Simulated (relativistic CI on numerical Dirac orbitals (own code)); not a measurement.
Radial parameters of Sg83+

Calculated at this level of theory: Dirac-Coulomb-Breit CI, orbitals from a KLI potential per configuration, QED by a radiative potential, unscaled Slater integrals (own radial code, finite nucleus).

Slater integrals F^k, G^k are unscaled and averaged over j, outside the closed core [Ne]; ζ comes from projecting the Hamiltonian with its Breit term on Σ l·s of the shell.

- 3s2.3p6.3d5: F^2(3d,3d) = 935430, F^4(3d,3d) = 604130, ζ(3d) = 1.2485e+06 cm⁻¹; <r>(3d) = 0.109, <r^2>(3d) = 0.01377 (bohr units).
- 3s2.3p5.3d6: ζ(3p) = 1.1097e+07, F^2(3d,3d) = 934800, F^4(3d,3d) = 603700, F^2(3p,3d) = 818030, G^1(3p,3d) = 872760, G^3(3p,3d) = 579050, ζ(3d) = 1.2429e+06 cm⁻¹; <r>(3p) = 0.1181, <r^2>(3p) = 0.01639, <r>(3d) = 0.1091, <r^2>(3d) = 0.01379 (bohr units).
- 3s2.3p4.3d7: F^2(3p,3p) = 799030, ζ(3p) = 1.1097e+07, F^2(3d,3d) = 934150, F^4(3d,3d) = 603250, F^2(3p,3d) = 817760, G^1(3p,3d) = 872840, G^3(3p,3d) = 578990, ζ(3d) = 1.2374e+06 cm⁻¹; <r>(3p) = 0.1182, <r^2>(3p) = 0.0164, <r>(3d) = 0.1092, <r^2>(3d) = 0.01381 (bohr units).

**Question.** Give the Racah parameters of the d shell in 3s2.3p6.3d5.

**Answer.** B = F²/49 − 5F⁴/441 = 12241 cm⁻¹ and C = 35F⁴/441 = 47947 cm⁻¹.

Averages of the first 10 configurations, taken without configuration mixing, which lowers the lowest level and can move excited configurations by several eV; other configurations of the list can lie among them:

```csv
Configuration,Parity,States,Average energy above the lowest level (eV)
3s2.3p6.3d5,even,252,783.1
3s2.3p5.3d6,odd,1260,2237.5
3s2.3p4.3d7,even,1800,3705.3
3s.3p6.3d6,even,420,4032.5
3p6.3d7,even,120,7300.1
3s.3p5.3d7,odd,1440,5484.1
3s2.3p6.3d4.4s,even,420,4924.1
3s2.3p6.3d4.4p,odd,1260,5614.1
3s2.3p4.3d6.4s,even,6300,7818.8
3s2.3p5.3d5.4s,odd,3024,6364.7
```

Timing: the run behind this took 1 s of wall time on one thread (processor not recorded).
